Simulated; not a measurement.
Reactions of H₈OSi₃ (`[SiH3]O[SiH2][SiH3]`).

Computed with an electronic-structure code on PBE0-D4/def2-TZVP structures; ΔE is electronic, products minus reactants. CBS: MP2 limit from def2 TZ/QZ plus the TZ coupled-cluster correction, frozen cores. This one scheme is used for every species, atoms too. Functionals use def2-TZVPP. B3LYP here is the variant with VWN-RPA as its local correlation; programs differ in this. Open shells (•) are unrestricted, without spin–orbit coupling. Spin–orbit coupling would lower the free atoms: a little for Cl, O, Si. def2 core potentials past Kr. Bonds to Sn are less sure, by a few kJ/mol each and by 10 to 20 or more in all where they break to atoms, as the def2 sets lack core-valence functions. One conformer a species, not always the lowest.

| reaction | B2PLYP (eV) | B3LYP-D4 (eV) | ωB97M-V (eV) | CCSD(T)/CBS(def2) (eV) |
| --- | --- | --- | --- | --- |
| `[SiH3]O[SiH2][SiH3]` + Cl• → `[SiH3]O[SiH][SiH3]`• + HCl | -0.53 | -0.56 | -0.55 | -0.55 |
| `[SiH3]O[SiH2][SiH3]` + `C=N` → `C=N[SiH2]O[SiH3]` + SiH₄ | -0.68 | -0.63 | -0.67 | -0.62 |
| `[SiH3]O[SiH2][SiH3]` → 8 H• + O• + 3 Si• | 38.74 | 39.25 | 39.30 | 39.45 |
| `[SiH3]O[SiH2][SiH3]` → H• + `[SiH3]O[SiH][SiH3]`• | 4.00 | 4.00 | 4.10 | 4.12 |
| `[SiH3]O[SiH2][SiH3]` + `SCO[SiH2]S` → `[SiH3][SiH2]O[SiH2]S` + `[SiH3]OCS` | 0.05 | 0.07 | 0.05 | 0.06 |
| `[SiH3]O[SiH2][SiH3]` + `COB(O)O` → `COB(O)O[SiH3]` + `O[SiH2][SiH3]` | 0.30 | 0.31 | 0.30 | 0.30 |
| `[SiH3]O[SiH2][SiH3]` + `BNC(C)=O` → `B[SiH]([SiH3])O[SiH3]` + `CC(N)=O` | 1.44 | 1.39 | 1.44 | 1.42 |
| `[SiH3]O[SiH2][SiH3]` + `BNC=C` → `BN(C=C)[SiH2][SiH3]` + `O[SiH3]` | 0.80 | 0.78 | 0.72 | 0.70 |
| `[SiH3]O[SiH2][SiH3]` → SiH₄ + `[SiH]O[SiH3]` | 1.81 | 1.86 | 1.80 | 1.93 |
| `[SiH3]O[SiH2][SiH3]` + `[SiH3][NH][SnH3]` → `[SiH3][NH][SnH2][SiH3]` + `O[SiH2][SiH3]` | 0.83 | 0.79 | 0.79 | 0.76 |

Largest T1 diagnostic: 0.015, for `[SiH3]O[SiH][SiH3]`•.

Wall-clock times of runs on species here (2 to 16 atoms): PBE0-D4/def2-TZVPP single point (21 runs), 0.2 to 12 s each on 2 to 4 threads, plus one NVIDIA H100 GPU for 2 of the runs; PBE0-D4/def2-TZVP vibrational analysis (15 runs), 1.5 s to 3.2 min each on 2 to 4 threads, plus one NVIDIA H100 GPU for one of the runs. They ran on various AMD EPYC, Arm Neoverse and Intel Xeon processors (where recorded). Some hosts and some GPUs were shared, and the program was a development build.
